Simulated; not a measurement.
Reactions of CH5GaO2 (`O[CH2][GaH][OH]`).

Calculated with an electronic-structure code (gas phase, PBE0-D4/def2-TZVP geometries, no zero-point term in ΔE). CCSD(T)/CBS adds triple-zeta CCSD(T) − MP2 to the extrapolated MP2 energy (def2 sets, frozen cores). This one scheme is used for every species, atoms too. For atomizations the MP2-based limit and the directly extrapolated one differ by several kJ/mol either way, and by 10 to 25 for some Ge, Se and Sn compounds, so smaller differences from it don't rank the levels. Functionals use def2-TZVPP. No spin–orbit coupling; open shells (•) take unrestricted orbitals. Spin–orbit coupling would lower the free atoms: a little for C, O; clearly for Ga. def2 core potentials past Kr. For Ga, In outer-core shells are correlated without core-valence functions, so the limit isn't a true one: a few kJ/mol of doubt a bond, and 10 to 20 or more in all where bonds break to atoms. Scalar relativity is left out up to krypton. Each species was taken in one conformer, which may not be the lowest.

```csv
reaction,CCSD(T)/CBS(def2) (kJ/mol)
`O[CH2][GaH][OH]` + `C#N` → `N#[C][GaH][OH]` + CH₃OH,-72
`O[CH2][GaH][OH]` + NH₃ → `N[CH2][GaH][OH]` + H₂O,-14
`O[CH2][GaH][OH]` + `[NH2][InH2]` → `[OH][GaH][NH][InH2]` + CH₃OH,?
`O[CH2][GaH][OH]` → C• + Ga• + 5 H• + 2 O•,3055
`O[CH2][GaH][OH]` → `[CH2]` (triplet) + `[OH][GaH][OH]`,286
```

(1) Fill in the missing values. (Best estimate.)

Largest T1 diagnostic: 0.016, for `[NH2][InH2]`.

## Answers

(1) The calculation gave: `O[CH2][GaH][OH]` + `[NH2][InH2]` → `[OH][GaH][NH][InH2]` + CH₃OH: -87.8 kJ/mol.

Wall times of runs on species here (3 to 10 atoms): PBE0-D4/def2-TZVPP single point (11 runs), 0.2 to 3.9 s each; PBE0-D4/def2-TZVP relaxation (11 runs), 0.8 to 61 s each; CCSD(T)/def2-TZVPP single point (11 runs), 0.3 s to 4.1 min each; PBE0-D4/def2-TZVP vibrational analysis (10 runs), 0.8 s to 3 min each. They ran on 2 to 4 threads of various AMD EPYC and Arm Neoverse processors (where recorded). Some hosts were shared, so the times are rough. The program was a development build.
